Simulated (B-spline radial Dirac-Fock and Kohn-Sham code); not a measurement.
## How the levels of americium move as electrons are removed

Method: multi-electron Dirac-Fock with separately optimised hole states, Breit and Lamb-shift corrections added in first order. Computed with a B-spline atomic structure program. Each ion is free and in its tabulated ground configuration. Electron correlation is not included.

Reference: Am⁴⁴⁺, [Kr] 4d10 4f5, with L1 (2s) 25723.2 eV, L2 (2p1/2) 24862.1 eV, M1 (3s) 8014.0 eV, M3 (3p3/2) 6573.4 eV, N3 (4p3/2) 2844.7 eV. Shifts from it, in eV (a dash: the subshell is empty, belongs to an open shell averaged over j, or its hole state is left out as unreliable):

| ion | configuration | L1 (2s) | L2 (2p1/2) | M1 (3s) | M3 (3p3/2) | N3 (4p3/2) |
| --- | --- | --- | --- | --- | --- | --- |
| Am⁴⁵⁺ | [Kr] 4d10 4f4 | +92.2 | +91.8 | +91.5 | +90.5 | +72.7 |
| Am⁴⁶⁺ | [Kr] 4d10 4f3 | +185.9 | +185.0 | +184.3 | +182.3 | +146.2 |
| Am⁴⁷⁺ | [Kr] 4d10 4f2 | +281.1 | +279.7 | +278.5 | +275.4 | +220.4 |
| Am⁴⁸⁺ | [Kr] 4d10 4f1 | +377.7 | +375.8 | +373.9 | +369.7 | +295.4 |
| Am⁴⁹⁺ | [Kr] 4d10 | +475.8 | +473.4 | +470.7 | +465.2 | +371.2 |
| Am⁵⁰⁺ | [Kr] 4d9 | +578.7 | +577.1 | +563.6 | +557.1 | +442.8 |
| Am⁵¹⁺ | [Kr] 4d8 | +682.7 | +681.9 | +657.5 | +649.9 | +514.9 |
| Am⁵²⁺ | [Kr] 4d7 | +787.9 | +788.0 | +752.3 | +743.5 | +587.6 |
| Am⁵³⁺ | [Kr] 4d6 | +894.3 | +895.2 | +847.9 | +837.9 | +660.8 |
